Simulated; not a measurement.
The numbers below are computed, except where a source is named.
Md20+, configuration [Hg] 6p1 (not the ground configuration). Code: a radial shooting solver on a logarithmic mesh with Libxc functionals. Model: non-relativistic Kohn-Sham, PBE, spin-polarised, spherical densities, point nucleus; open shells are filled with parallel spins first (spin-orbit coupling, left out, can overturn this in heavy ions); relativity is left out, which matters for an element this heavy.

Normalised radial functions P(r) = r R(r), r in bohr:

r	5d down	6s up	6p up
0.0007593	0.0000	0.0397	0.0009
0.00116	0.0000	0.0581	0.0021
0.001759	0.0001	0.0827	0.0048
0.002688	0.0003	0.1143	0.0106
0.004107	0.0012	0.1487	0.0230
0.006275	0.0039	0.1743	0.0480
0.009589	0.0123	0.1668	0.0941
0.01454	0.0364	0.0925	0.1652
0.02221	0.1005	-0.0706	0.2480
0.03394	0.2421	-0.2520	0.2688
0.05186	0.4688	-0.2321	0.1005
0.07925	0.6176	0.1404	-0.2515
0.1211	0.2825	0.3886	-0.3396
0.1836	-0.5611	-0.1581	0.2212
0.2805	-0.7509	-0.4898	0.4605
0.4286	0.5643	0.5148	-0.4859
0.655	1.4610	0.3490	-0.4099
1.001	0.7354	-1.1139	1.0239
1.517	0.0991	-0.7469	0.8179
2.318	0.0020	-0.0730	0.0984
3.543	0.0000	-0.0006	0.0011

5d down: eigenvalue -579.48 eV, 2 radial nodes at r = 0.141, 0.369 bohr, <r> = 0.677 bohr, 90 % of the charge inside 0.962 bohr. 6s up: eigenvalue -388.87 eV, 5 radial nodes at r = 0.0189, 0.0696, 0.169, 0.355, 0.720 bohr, <r> = 1.12 bohr, 90 % of the charge inside 1.54 bohr. 6p up: eigenvalue -361.03 eV, 4 radial nodes at r = 0.0592, 0.161, 0.355, 0.739 bohr, <r> = 1.16 bohr, 90 % of the charge inside 1.60 bohr.

Timing: the calculation behind this needed 0.25 s of wall time on one thread (processor not recorded).
